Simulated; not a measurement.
All-electron atom: Mn4+ in [Ar] 3d3 (the NIST ground configuration). All-electron calculation, non-relativistic Kohn-Sham, PBE, spin-polarised, spherical densities, point nucleus; open shells are filled with parallel spins first. Program: a radial shooting solver on a logarithmic mesh with Libxc functionals.

Radial electron density D(r) = 4 pi r^2 rho(r):

r (bohr),D(r) (e/bohr),spin D(r)
0.007306,4.919,-0.000323
0.008303,6.045,-0.000396
0.009513,7.470,-0.000490
0.01081,9.044,-0.000592
0.01229,10.85,-0.000711
0.01397,12.90,-0.000844
0.01587,15.15,-0.000992
0.01804,17.58,-0.00115
0.0205,20.10,-0.00132
0.0233,22.62,-0.00149
0.0267,25.13,-0.00166
0.03035,27.18,-0.00182
0.03449,28.74,-0.00195
0.0392,29.67,-0.00207
0.04455,29.85,-0.00216
0.05063,29.27,-0.00221
0.05755,28.04,-0.00218
0.06541,26.41,-0.00196
0.07494,24.66,-0.00125
0.08517,23.48,0.000447
0.0968,23.18,0.00418
0.11,24.00,0.0118
0.125,25.93,0.0263
0.1421,28.55,0.0524
0.1615,31.16,0.0966
0.1836,32.85,0.168
0.2103,32.78,0.285
0.239,30.55,0.447
0.2717,26.46,0.670
0.3088,21.35,0.959
0.3509,16.45,1.31
0.3989,12.90,1.72
0.4533,11.34,2.15
0.5152,11.62,2.57
0.5903,13.02,2.92
0.6709,14.17,3.09
0.7625,14.26,3.08
0.8667,12.96,2.87
0.985,10.58,2.50
1.119,7.726,2.02
1.272,5.050,1.51
1.446,2.952,1.03
1.657,1.477,0.621
1.883,0.6866,0.347
2.14,0.2851,0.173
2.432,0.1051,0.0748
2.765,0.03392,0.0274
3.142,0.009351,0.00827
3.571,0.002133,0.00200
4.059,0.0003880,0.000376

D(r) has 3 maxima, at r = 0.0431, 0.196, 0.721 bohr, and minima at 0.0945, 0.472 bohr, inside which lie 2.13, 10.58 electrons.

Run time: the calculation behind this took 0.11 s (wall time) on one thread (processor not recorded).
